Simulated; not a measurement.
Fr+, configuration [Rn]. Calculated with a radial shooting solver on a logarithmic mesh with Libxc functionals: scalar-relativistic Kohn-Sham, PBE, spin-polarised, spherical densities, finite nucleus; Fermi nuclear charge, rms radius 5.6951 fm; hard spherical wall at 10 bohr.

Radial electron density D(r) = 4 pi r^2 rho(r):

r (bohr)   D(r) (e/bohr)
0.0005771          7.584
0.0007885          11.88
0.001069           18.12
0.00146            27.42
0.001994           40.43
0.002725           57.55
0.003693           77.59
0.005045           99.07
0.006892           116.5
0.009415           123.6
0.01276            118.6
0.01743            109.7
0.02382            115.9
0.03228            144.1
0.04409            167.7
0.06024            152.0
0.0823             132.3
0.1115             153.6
0.1524             146.2
0.2082             97.43
0.2844             106.6
0.3854             97.23
0.5265             48.14
0.7193             32.77
0.9827             22.45
1.332              10.87
1.82               6.404
2.486              3.273
3.369             0.9109
4.602             0.1089
6.288           0.004378

D(r) has 4 maxima, at r = 0.00957, 0.0459, 0.128, 0.321 bohr, and minima at 0.0189, 0.0810, 0.227 bohr, inside which lie 1.86, 10.90, 30.02 electrons.

The run behind this took 0.29 s of wall time on one thread (processor not recorded).
